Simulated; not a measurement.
All-electron atom: Tl I in [Hg] 6p1. Calculated with a radial shooting solver on a logarithmic mesh with Libxc functionals: Dirac Kohn-Sham, SOGGA, spin-unpolarised, spherical densities, finite nucleus; open shells fill j = l - 1/2 first; Fermi nuclear charge, rms radius 5.4759 fm.

Unscreened Slater integrals over Kohn-Sham orbitals (eV). Large and small components are both included. Empty in this configuration: 6p3/2.

F0(6p1/2,6p1/2): 7.1917
F0(6p1/2,6s1/2): 8.2199
G1(6p1/2,6s1/2): 5.0447
F0(6p1/2,5d5/2): 9.1619
G3(6p1/2,5d5/2): 1.0777
F0(6p1/2,5d3/2): 9.2038
G1(6p1/2,5d3/2): 1.2680
F0(6p1/2,6p3/2): 6.5245
G2(6p1/2,6p3/2): 3.2095
F0(6s1/2,6s1/2): 9.8788
F0(6s1/2,5d5/2): 11.817
G2(6s1/2,5d5/2): 2.6951
F0(6s1/2,5d3/2): 11.908
G2(6s1/2,5d3/2): 2.4443
F0(6s1/2,6p3/2): 7.2529
G1(6s1/2,6p3/2): 3.6770
F0(5d5/2,5d5/2): 17.405
F2(5d5/2,5d5/2): 8.9456
F4(5d5/2,5d5/2): 5.9116
F0(5d5/2,5d3/2): 17.756
F2(5d5/2,5d3/2): 9.1308
G2(5d5/2,5d3/2): 9.1155
G4(5d5/2,5d3/2): 6.0317
F0(5d5/2,6p3/2): 7.8391
F2(5d5/2,6p3/2): 1.9604
G1(5d5/2,6p3/2): 0.79489
G3(5d5/2,6p3/2): 0.62234
F0(5d3/2,5d3/2): 18.130
F2(5d3/2,5d3/2): 9.3480
F0(5d3/2,6p3/2): 7.8652
F2(5d3/2,6p3/2): 1.8695
G1(5d3/2,6p3/2): 0.67561
G3(5d3/2,6p3/2): 0.54811
F0(6p3/2,6p3/2): 6.0178
F2(6p3/2,6p3/2): 3.0512

The calculation behind this took 0.28 s of wall time on one thread (processor not recorded).
